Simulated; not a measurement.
```xyz
9

C     1.3440    0.5476   -0.6940
S     0.4573    1.0044    0.8285
Ti   -1.2478   -0.4347    0.7401
Cl   -2.3186   -0.0702   -1.1256
Cl   -2.4245   -0.0142    2.5112
Cl   -0.4082   -2.4483    0.7089
H     1.6647   -0.4925   -0.6520
H     0.7138    0.7135   -1.5666
H     2.2193    1.1944   -0.7505
```

The species carries charge 0 and has multiplicity 1.

(1) List the B3LYP/def2-TZVPP orbital energies in eV (the Gaussian-basis code of the program). (Best estimate.)

Answers

(1) Computed: Occupied: -4869.84, -2762.91, -2762.72, -2762.72, -2418.38, -543.96, -454.52, -454.48, -454.46, -278.25, -257.67, -257.48, -257.48, -216.40, -196.62, -196.59, -196.58, -196.44, -196.44, -196.40, -196.40, -196.39, -196.39, -160.95, -160.83, -160.81, -66.81, -42.73, -42.61, -42.54, -22.53, -22.28, -22.20, -21.71, -17.71, -12.62, -12.49, -11.02, -10.85, -10.57, -10.57, -10.06, -10.06, -9.86, -9.51, -9.44, -9.04, -8.58, -7.61. Lowest empty: -3.64, -3.37, -2.90, -2.69, -2.59, 0.03, 0.31, 1.71.

B3LYP here is the variant with VWN-RPA as its local correlation; programs differ in this.
